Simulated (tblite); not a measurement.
Species: C8H11N.
Z-matrix (Å and degrees, GFN2-xTB geometry), rows numbered from 1:
```
C 
C   1  1.5313
C   2  1.5063  1  111.39
C   3  1.3857  2  119.75  1   -94.23
C   4  1.3840  3  121.77  2   179.16
C   5  1.3836  4  119.29  3     0.13
C   6  1.3804  5  119.92  4    -0.44
C   7  1.3947  6  121.08  5     0.05
N   8  1.3855  3  121.42  2     4.28
H   1  1.0878  2  109.99  3    59.16
H   1  1.0881  2  110.55  3   179.09
H   1  1.0885  2  111.32  3   -60.32
H   2  1.0918  1  108.65  3  -120.00
H   2  1.0925  1  110.06  3   122.58
H   4  1.0814  3  118.73  2    -1.04
H   5  1.0796  4  120.21  3   179.85
H   6  1.0802  5  120.32  4   179.78
H   7  1.0816  6  120.14  5  -179.88
H   9  1.0076  8  115.08  3  -165.37
H   9  1.0059  8  116.67  3   -28.18
```

Computed with GFN2-xTB (tblite): harmonic, unscaled wavenumbers at the GFN2-xTB geometry, gas phase. Against measured fundamentals such values can be off by several per cent, at times by over 20. One conformer, not necessarily the lowest.

Harmonic wavenumbers (cm⁻¹): 86.2, 114.8, 185.8, 208.1, 296.0, 312.9, 364.6, 410.4, 452.1, 488.7, 533.3, 566.4, 584.1, 689.9, 764.8, 778.1, 819.6, 845.3, 865.5, 908.3, 919.4, 1009.3, 1023.2, 1053.5, 1078.7, 1106.4, 1150.4, 1182.9, 1212.6, 1235.8, 1280.3, 1306.8, 1324.9, 1341.8, 1411.6, 1447.1, 1485.3, 1500.0, 1504.3, 1510.6, 1520.8, 1586.8, 1611.1, 2966.9, 2985.0, 3021.7, 3026.9, 3038.2, 3060.2, 3065.2, 3077.2, 3090.9, 3465.7, 3519.8.

A = 2627, B = 1452, C = 1013 MHz; mass 121.089 u (most abundant isotopes); point group C1, symmetry number 1.

**Question.** Zero-point energy?

**Answer.** Half the sum of the wavenumbers: 37198 cm⁻¹ = 106.36 kcal/mol.

**Question.** What is S at 400 K and 1 bar for an ideal gas of classical rigid rotors and harmonic oscillators?

**Answer.** Translation 41.77, rotation 29.69, vibration 31.41: S = 102.9 cal/(mol K).

**Question.** And Cp and H(400 K) − H(0)?

**Answer.** Cp = 47.58 cal/(mol K), of which vibrations give 39.63 (their classical limit is 54 R = 107.3); H(400 K) − H(0) = 10.44 kcal/mol without the zero-point energy, 7.26 from vibrations.

**Question.** Blend soft modes into free rotors: weight 1/[1 + (100 cm⁻¹/ν̃)⁴] for the oscillator and the rest for a rotor with moment μB/(μ + B), μ = h/(8π²ν), B = 10⁻⁴⁴ kg m². What vibrational entropy results?

**Answer.** 30.45 cal/(mol K) in place of 31.41, which changes −T·S at 400 K by +0.38 kcal/mol.

**Question.** Which modes carry the vibrational entropy at 400 K?

**Answer.** 86.2 cm⁻¹: 4.32; 114.8 cm⁻¹: 3.76; 185.8 cm⁻¹: 2.82; 208.1 cm⁻¹: 2.61; 296.0 cm⁻¹: 1.95; 312.9 cm⁻¹: 1.85 cal/(mol K); the other 48 give 14.09 together.

Hindered rotation and anharmonicity are outside this model. Other conformers, if any are populated, would add a mixing term that is left out. The structure is chiral; the term R ln 2 for an equal mix with its mirror image is left out.

Run on one thread, Arm Neoverse V1, no GPU, shared host. This covers the Hessian and the dipole derivatives.
